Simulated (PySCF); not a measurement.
CH7AlO2Si, SMILES C[O][Al]([OH])[SiH3]. Atoms are numbered in the order given.

```xyz
12

Al     0.2465    -0.1074     0.2024
O      1.5100    -0.7008     1.1812
H      2.0834    -1.4589     1.0415
O     -0.2036    -0.8341    -1.2636
C      0.0927    -1.8891    -2.1252
H      0.3730    -1.5107    -3.1254
H      0.9278    -2.5207    -1.7627
H     -0.7869    -2.5458    -2.2566
Si    -0.9428     1.8660     0.9621
H     -1.5420     1.6450     2.3148
H     -2.0468     2.2386     0.0266
H     -0.0201     3.0384     1.0716
```
Charge 0, spin multiplicity 1.

Geometry optimised at B3LYP-D3(BJ)/def2-SVP. Other conformers were not sampled.

The numbers are results of PBE/def2-TZVP (PySCF), not measurements.

Atomic charges (e):

```csv
atom,Mulliken,meta-Löwdin,IAO,Löwdin
Al1,0.48,0.90,1.00,-0.14
O2,-0.51,-0.75,-0.80,-0.11
H3,0.30,0.34,0.36,0.17
O4,-0.27,-0.59,-0.62,0.10
C5,-0.20,-0.12,-0.20,-0.38
H6,0.12,0.11,0.14,0.11
H7,0.09,0.09,0.12,0.10
H8,0.12,0.11,0.14,0.11
Si9,-0.09,0.05,0.10,0.09
H10,-0.01,-0.05,-0.08,-0.01
H11,-0.01,-0.05,-0.08,-0.02
H12,-0.01,-0.05,-0.07,-0.01
```
